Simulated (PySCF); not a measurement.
## [Gd(CN)2]+: from a saddle point downhill

PySCF 2.14.0, RKS BP86, Gd lcecp-1-SVP with ECP53, C def2-SVP, N def2-SVP; non-relativistic Hamiltonian with scalar-relativistic core potentials where named; density fitting; no spin-orbit coupling. Relaxed within the symmetry of its start, the geometry (D∞h) is

```xyz
5

Gd    0.0000    0.0000    0.0000
C     0.0000    0.0000    2.3547
N     0.0000    0.0000    3.5412
C     0.0000    0.0000   -2.3547
N     0.0000    0.0000   -3.5412
```

and its lowest harmonic modes are -239, -239, 27, 27, 71, 71 cm⁻¹ (negative: unstable). It was moved along the lowest mode and relaxed again, within the group C2v that the move left.

(1) Where does it end, and how much lower?

(2) How do the contacts change?

(3) Is the end a minimum?

An lcecp potential fixes the number of 4f electrons, so in runs with it no electron can move into or out of that shell.

State: singlet in the valence, with the 4f electrons in the core potential.

## Answers

(1) In C2v, 0.785 eV lower, after 25 steps:
```xyz
5

Gd   -1.2602   -0.0713    0.0000
C     0.0855    0.0048    1.8320
N     0.7431    0.0421    2.8162
C     0.0855    0.0048   -1.8320
N     0.7431    0.0421   -2.8162
```

(2) 
```csv
contact,saddle (Å),end (Å)
Gd1–C2 (CN),2.355,2.274
Gd1–C4 (CN),2.355,2.274
```


(3) Yes, as far as the noise of the softest modes lets one tell (those above −25 cm⁻¹ count as noise); lowest modes 45, 120, 121, 138, 194, 401 cm⁻¹.

Time and hardware: 4 timed runs behind this (inputs of 5 atoms) needed 22 s to 2.9 min of wall time each, on 2 threads of Intel Xeon Platinum 8259CL (Skylake/Cascade Lake). The hosts were shared, so the times are rough.
